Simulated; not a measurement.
`F/C=[C](/[AlH2])[SiH3]` + `B[SiH2]N` → `B[SiH2]N[SiH3]` + `F/C=[CH]/[AlH2]`  (ligand exchange at the Si–C bond)

Program: an electronic-structure code. Geometries: PBE0-D4/def2-TZVP. ΔE: electronic, gas phase. CCSD(T)/CBS is the MP2 limit (def2-TZVPP, def2-QZVPP) plus CCSD(T) − MP2 in def2-TZVPP, frozen cores. Double bonds are as drawn, so ΔE can hold a change between cis and trans. Functionals use def2-TZVPP. One conformer a species, not always the lowest.

```
             level  ΔE (kJ/mol)  difference from CCSD(T)/CBS
         r2SCAN-D4        -40.2                          3.3
            B97M-V        -43.2                          0.3
        r2SCANh-D4        -41.1                          2.4
           ωB97X-V        -42.8                          0.7
           ωB97M-V        -42.4                          1.1
               PBE        -36.0                          7.5
SCS-MP2/def2-TZVPP        -45.7                         -2.2
   CCSD/def2-TZVPP        -46.2                         -2.7
CCSD(T)/def2-TZVPP        -43.5                          0.0
     MP2/CBS(def2)        -42.2                          1.3
       CCSD(T)/CBS        -43.5                            0
```

Largest T1 diagnostic among the species: 0.013.

From BLYP to BHLYP (50 % exact exchange), in def2-TZVPP and without D4, ΔE moves by −6.5 kJ/mol. In def2-TZVPP, CCSD(T) changes the Hartree–Fock value by +13.4 kJ/mol (the triples alone add +2.7 kJ/mol) and MP2 changes it by +14.7 kJ/mol.

CCSD(T)/CBS has its own doubt, a few kJ/mol and more with outer-core shells, so smaller differences from it don't rank the levels.

Wall times of runs on species here (8 to 12 atoms): PBE0-D4/def2-TZVPP single point (4 runs), 2.5 to 4.3 s each; B97M-V/def2-TZVPP single point (4 runs), 6.5 to 14 s each; MP2/def2-QZVPP single point (4 runs), 15 to 25 s each; PBE0-D4/def2-TZVP vibrational analysis (4 runs), 73 s to 2.7 min each. They ran on 2 to 4 threads of various Arm Neoverse and Intel Xeon processors (where recorded). Some hosts were shared with other jobs. The program was a development build.
